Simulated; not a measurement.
Method: PBE-D3(BJ)/def2-SVP run with an electronic-structure code. No frequencies were computed at this level.

Input:
```yaml
crystal:
  periodic: [false, false, false]
  atoms:
    - { symbol: B, position_ang: [1.329631, -0.479071, -0.479067] }
    - { symbol: N, position_ang: [0.441347, -1.310585, 0.441353] }
    - { symbol: N, position_ang: [0.44135, 0.441348, -1.310585] }
    - { symbol: N, position_ang: [2.260047, 0.495849, 0.495851] }
    - { symbol: B, position_ang: [-0.474016, -2.297979, -0.473997] }
    - { symbol: B, position_ang: [-0.474013, -0.474004, -2.297979] }
    - { symbol: B, position_ang: [-0.479061, -0.479059, 1.329637] }
    - { symbol: B, position_ang: [-0.479058, 1.329636, -0.479064] }
    - { symbol: B, position_ang: [1.422014, 1.421997, 1.421994] }
    - { symbol: N, position_ang: [-1.339341, -1.339324, -1.339322] }
    - { symbol: N, position_ang: [-1.310579, 0.44136, 0.441356] }
    - { symbol: N, position_ang: [0.49587, 0.495861, 2.26004] }
    - { symbol: N, position_ang: [0.495874, 2.260041, 0.495854] }
    - { symbol: B, position_ang: [-2.297985, -0.473991, -0.473993] }
    - { symbol: H, position_ang: [2.110209, -1.113628, -1.11362] }
    - { symbol: H, position_ang: [0.990199, -1.960565, 0.990205] }
    - { symbol: H, position_ang: [0.990204, 0.990197, -1.960567] }
    - { symbol: H, position_ang: [2.86494, -0.115485, 1.0342] }
    - { symbol: H, position_ang: [2.864942, 1.034195, -0.115484] }
    - { symbol: H, position_ang: [0.260471, -2.966017, -1.142199] }
    - { symbol: H, position_ang: [-1.142218, -2.966007, 0.260499] }
    - { symbol: H, position_ang: [0.260474, -1.142209, -2.966013] }
    - { symbol: H, position_ang: [-1.142212, 0.260491, -2.96601] }
    - { symbol: H, position_ang: [-1.113613, -1.113605, 2.110225] }
    - { symbol: H, position_ang: [-1.113608, 2.110223, -1.113615] }
    - { symbol: H, position_ang: [2.116694, 2.116668, 2.116664] }
    - { symbol: H, position_ang: [-1.923507, -1.923484, -1.923481] }
    - { symbol: H, position_ang: [-1.960553, 0.990217, 0.990211] }
    - { symbol: H, position_ang: [-0.115457, 1.034216, 2.864936] }
    - { symbol: H, position_ang: [1.03422, -0.115472, 2.864934] }
    - { symbol: H, position_ang: [-0.115453, 2.864939, 1.034206] }
    - { symbol: H, position_ang: [1.034225, 2.864931, -0.115481] }
    - { symbol: H, position_ang: [-2.966017, 0.260504, -1.142193] }
    - { symbol: H, position_ang: [-2.966019, -1.142187, 0.260502] }
basis:
  gaussian: { orbitals: def2-svp }
hamiltonian:
  xc: pbe
  dispersion: d3bj
relax:
  max_steps: 150
  f_tol: 0.02
scf:
  lower_state_search: "off"
```

Output:

```
Functional definition: PBE
these checks for a lower state are left out or cut short: stability, starts, cluster_reference, orbital_swaps, neighbouring_geometries, increment
3442 factors; their error is unknown
mean field evaluation 1: about -15439.8751 eV, gradient 1.2e2 eV
mean field evaluation 2: about -15323.1804 eV, gradient 2.5e2 eV
mean field evaluation 4: about -15469.0119 eV, gradient 2.1e1 eV
mean field evaluation 8: about -15469.9384 eV, gradient 2.8e-1 eV
mean field evaluation 16: about -15469.7961 eV, gradient 8.3e-4 eV
mean field -15469.79610053 eV, -568.5045208900 hartree, gradient 4.2e-6 eV, S^2 0.000000; 0 other end points of the search recorded, 0 dependent functions left out
reference -15469.79615833 eV, -568.5045230143 hartree; 52, 52 occupied and 244, 244 virtual orbitals, 3442 factors
relax step   1: F+E_penalty+E_count = -15471.17352395 eV  Δ(F+E_penalty+E_count) = +0.000e0 eV  max|allowed force component| = 9.434e-1 eV/Å  Δτ_max = 0.0000 Å  (20 SCF iters, accepted)
these checks for a lower state are left out or cut short: stability, starts, cluster_reference, orbital_swaps, neighbouring_geometries, increment
3442 factors; their error is unknown
mean field evaluation 32: about -15470.0664 eV, gradient 4.8e-6 eV
mean field -15470.06644436 eV, -568.5144558425 hartree, gradient 4.8e-6 eV, S^2 0.000000; 0 other end points of the search recorded, 0 dependent functions left out
reference -15470.06650272 eV, -568.5144579873 hartree; 52, 52 occupied and 244, 244 virtual orbitals, 3442 factors
relax step   2: F+E_penalty+E_count = -15471.42712775 eV  Δ(F+E_penalty+E_count) = -2.536e-1 eV  max|allowed force component| = 3.997e-1 eV/Å  Δτ_max = 0.0473 Å  (22 SCF iters, accepted)
these checks for a lower state are left out or cut short: stability, starts, cluster_reference, orbital_swaps, neighbouring_geometries, increment
3442 factors; their error is unknown
mean field -15470.11559343 eV, -568.5162620376 hartree, gradient 4.3e-6 eV, S^2 0.000000; 0 other end points of the search recorded, 0 dependent functions left out
reference -15470.11565207 eV, -568.5162641925 hartree; 52, 52 occupied and 244, 244 virtual orbitals, 3442 factors
relax step   3: F+E_penalty+E_count = -15471.46712297 eV  Δ(F+E_penalty+E_count) = -4.000e-2 eV  max|allowed force component| = 9.037e-2 eV/Å  Δτ_max = 0.0254 Å  (22 SCF iters, accepted)
these checks for a lower state are left out or cut short: stability, starts, cluster_reference, orbital_swaps, neighbouring_geometries, increment
3442 factors; their error is unknown
mean field -15470.11679180 eV, -568.5163060767 hartree, gradient 4.3e-6 eV, S^2 0.000000; 0 other end points of the search recorded, 0 dependent functions left out
reference -15470.11685046 eV, -568.5163082325 hartree; 52, 52 occupied and 244, 244 virtual orbitals, 3442 factors
relax step   4: F+E_penalty+E_count = -15471.46843053 eV  Δ(F+E_penalty+E_count) = -1.308e-3 eV  max|allowed force component| = 2.502e-2 eV/Å  Δτ_max = 0.0060 Å  (22 SCF iters, accepted)
these checks for a lower state are left out or cut short: stability, starts, cluster_reference, orbital_swaps, neighbouring_geometries, increment
3442 factors; their error is unknown
mean field -15470.11642653 eV, -568.5162926534 hartree, gradient 1.5e-6 eV, S^2 0.000000; 0 other end points of the search recorded, 0 dependent functions left out
reference -15470.11648518 eV, -568.5162948086 hartree; 52, 52 occupied and 244, 244 virtual orbitals, 3442 factors
relax step   5: F+E_penalty+E_count = -15471.46870090 eV  Δ(F+E_penalty+E_count) = -2.704e-4 eV  max|allowed force component| = 1.160e-2 eV/Å  Δτ_max = 0.0043 Å  (14 SCF iters, accepted)
Total energy: -15471.46875955 eV, -568.5659899751 hartree
Atom 0 at     1.360100    -0.478026    -0.478022 Å, force     0.000160    -0.003957    -0.003957 eV/Å
Atom 1 at     0.439352    -1.328191     0.439226 Å, force     0.003296     0.011352     0.003306 eV/Å
Atom 2 at     0.439355     0.439221    -1.328191 Å, force     0.003296     0.003306     0.011352 eV/Å
Atom 3 at     2.267948     0.495805     0.495807 Å, force    -0.002407     0.004390     0.004390 eV/Å
Atom 4 at    -0.481293    -2.325053    -0.481278 Å, force    -0.003456    -0.002156    -0.003431 eV/Å
Atom 5 at    -0.481290    -0.481285    -2.325053 Å, force    -0.003456    -0.003431    -0.002156 eV/Å
Atom 6 at    -0.477945    -0.478035     1.360030 Å, force    -0.003884    -0.003737    -0.000001 eV/Å
Atom 7 at    -0.477942     1.360029    -0.478040 Å, force    -0.003884    -0.000001    -0.003737 eV/Å
Atom 8 at     1.436026     1.436095     1.436092 Å, force    -0.002718    -0.002738    -0.002738 eV/Å
Atom 9 at    -1.357108    -1.357130    -1.357128 Å, force     0.001149     0.001245     0.001245 eV/Å
Atom 10 at    -1.328021     0.439312     0.439308 Å, force     0.011602     0.003373     0.003373 eV/Å
Atom 11 at     0.495752     0.495700     2.267991 Å, force     0.004245     0.004240    -0.002377 eV/Å
Atom 12 at     0.495756     2.267992     0.495693 Å, force     0.004245    -0.002377     0.004240 eV/Å
Atom 13 at    -2.324885    -0.481188    -0.481190 Å, force    -0.002120    -0.003506    -0.003506 eV/Å
Atom 14 at     2.159347    -1.133874    -1.133866 Å, force    -0.002743    -0.000361    -0.000361 eV/Å
Atom 15 at     0.988048    -2.001751     0.988000 Å, force     0.002216    -0.001451     0.002194 eV/Å
Atom 16 at     0.988053     0.987992    -2.001753 Å, force     0.002216     0.002194    -0.001451 eV/Å
Atom 17 at     2.907028    -0.099417     1.042792 Å, force     0.001172    -0.000809    -0.000107 eV/Å
Atom 18 at     2.907030     1.042787    -0.099415 Å, force     0.001172    -0.000107    -0.000809 eV/Å
Atom 19 at     0.285793    -3.004237    -1.165847 Å, force    -0.000617    -0.000923    -0.001879 eV/Å
Atom 20 at    -1.166116    -3.003808     0.285954 Å, force    -0.001886    -0.000950    -0.000584 eV/Å
Atom 21 at     0.285796    -1.165857    -3.004233 Å, force    -0.000617    -0.001879    -0.000923 eV/Å
Atom 22 at    -1.166110     0.285946    -3.003811 Å, force    -0.001886    -0.000584    -0.000950 eV/Å
Atom 23 at    -1.133844    -1.133847     2.159236 Å, force    -0.000368    -0.000344    -0.002704 eV/Å
Atom 24 at    -1.133839     2.159234    -1.133857 Å, force    -0.000368    -0.002704    -0.000344 eV/Å
Atom 25 at     2.146730     2.146833     2.146828 Å, force     0.000207     0.000201     0.000201 eV/Å
Atom 26 at    -1.950695    -1.950504    -1.950501 Å, force     0.000608     0.000597     0.000597 eV/Å
Atom 27 at    -2.001536     0.988080     0.988073 Å, force    -0.001488     0.002232     0.002232 eV/Å
Atom 28 at    -0.099595     1.042570     2.907054 Å, force    -0.000796    -0.000114     0.001156 eV/Å
Atom 29 at     1.042719    -0.099526     2.907087 Å, force    -0.000090    -0.000785     0.001185 eV/Å
Atom 30 at    -0.099591     2.907057     1.042560 Å, force    -0.000796     0.001156    -0.000114 eV/Å
Atom 31 at     1.042725     2.907084    -0.099536 Å, force    -0.000090     0.001185    -0.000785 eV/Å
Atom 32 at    -3.003872     0.285940    -1.165951 Å, force    -0.000958    -0.000646    -0.001910 eV/Å
Atom 33 at    -3.003874    -1.165944     0.285938 Å, force    -0.000958    -0.001910    -0.000646 eV/Å
Dipole moment:     1.603390     1.603453     1.603451 e Å
Checks for a lower state left out: stability, starts, cluster_reference, orbital_swaps, neighbouring_geometries, increment
```

Cost: very roughly 90 core-seconds.
